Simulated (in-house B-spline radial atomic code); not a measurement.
Successive ionisation energies of moscovium; each step leads to the configuration of the next row (after the last: [Ar] 3d3/2(4) 3d5/2(4)). Dirac energy differences include first-order Breit, QED and recoil terms. NIST's values go from ground level to ground level; the uncertainty of those that are theory runs from under 0.1 % in few-electron ions to several per cent in heavy many-electron ones. Computed with a B-spline radial code for spherical atoms: Dirac-Hartree-Fock, jj configuration that fills j = l - 1/2 first, finite nuclei.

For ions that NIST doesn't list, the configuration is carried over from the isoelectronic series.

A number in brackets counts the electrons of a j subshell.

```
  ion                    configuration  ionisation energy (eV)  highest orbital  largest mean radius (bohr)
Mc75+                    [Kr] 4d3/2(4)                  6032.3            4d3/2                     0.23366
Mc76+                    [Kr] 4d3/2(3)                  6137.1            4d3/2                     0.23286
Mc77+                    [Kr] 4d3/2(2)                  6242.6            4d3/2                     0.23205
Mc78+                    [Kr] 4d3/2(1)                  6348.7            4d3/2                     0.23126
Mc79+                [Ar] 3d10 4s2 4p6                       ?                ?                           ?
Mc80+  [Ar] 3d10 4s2 4p1/2(2) 4p3/2(3)                  6871.8            4p3/2                     0.22963
Mc81+  [Ar] 3d10 4s2 4p1/2(2) 4p3/2(2)                       ?                ?                           ?
Mc82+  [Ar] 3d10 4s2 4p1/2(2) 4p3/2(1)                  7075.4            4p3/2                     0.22819
Mc83+           [Ar] 3d10 4s2 4p1/2(2)                  8302.2            4p1/2                     0.20094
Mc84+           [Ar] 3d10 4s2 4p1/2(1)                       ?                ?                           ?
Mc85+                    [Ar] 3d10 4s2                  8738.6            4s1/2                      0.1999
Mc86+                    [Ar] 3d10 4s1                  8859.9            4s1/2                     0.19927
Mc87+                        [Ar] 3d10                 13105.0            3d5/2                     0.11459
Mc88+           [Ar] 3d3/2(4) 3d5/2(5)                 13330.2            3d5/2                     0.11419
```

**Question.** Fill in the row of Mc79+.

**Answer.** ionisation energy (eV): 6770.6; highest orbital: 4p3/2; largest mean radius (bohr): 0.23046.

**Question.** Fill in the row of Mc81+.

**Answer.** ionisation energy (eV): 6973.3; highest orbital: 4p3/2; largest mean radius (bohr): 0.22891.

**Question.** Fill in the row of Mc84+.

**Answer.** ionisation energy (eV): 8426.6; highest orbital: 4p1/2; largest mean radius (bohr): 0.20042.

Cost: 15 timed runs behind this took 0.22 to 0.58 s of wall time each (median 0.46 s), on one thread (processor not recorded).
